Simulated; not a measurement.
Consider the formal exchange of groups at a B–S bond: `BSBS` + `C[O][GeH3]` → `[BH2][GeH2][O]C` + `SBS`.

Program: an electronic-structure code. Geometries: PBE0-D4/def2-TZVP. ΔE: electronic, gas phase. CCSD(T)/CBS adds triple-zeta CCSD(T) − MP2 to the extrapolated MP2 energy (def2 sets, frozen cores). Functionals use def2-TZVPP. B3LYP here is the variant with VWN-RPA as its local correlation; programs differ in this. For Ge outer-core shells are correlated without core-valence functions, which leaves a few kJ/mol of doubt a bond. Scalar relativity is left out up to krypton. Each species was taken in one conformer, which may not be the lowest.

Q: Is it downhill or uphill in electronic energy at CCSD(T)/CBS, and by how much? (Estimate.)

A: Computed: Uphill: ΔE = +0.91 eV.

Q: What do these levels give: PBE0-D4, B3LYP-D4, ωB97M-V, B2PLYP, PBE, PBE0, B3LYP, HF/def2-TZVPP, SCS-MP2/def2-QZVPP, HF/CBS(def2), MP2/CBS(def2), CCSD/CBS(def2)? (Estimate.)

A: the program gave: PBE0-D4 0.92, B3LYP-D4 0.92, ωB97M-V 0.93, B2PLYP 0.94, PBE 0.92, PBE0 0.92, B3LYP 0.91, HF/def2-TZVPP 0.89, SCS-MP2/def2-QZVPP 0.96, HF/CBS(def2) 0.91, MP2/CBS(def2) 0.98, CCSD/CBS(def2) 0.88 eV.

Largest T1 diagnostic among the species: 0.015.

Wall-clock times of runs on species here (6 to 11 atoms): PBE0-D4/def2-TZVPP single point (4 runs), 1.7 to 3.3 s each on 2 to 4 threads; PBE0-D4/def2-TZVP vibrational analysis (3 runs), 46 to 89 s each on 2 threads. They ran on Arm Neoverse V1 or Intel Xeon Platinum 8124M (where recorded). Some hosts were shared with other jobs. The program was a development build.
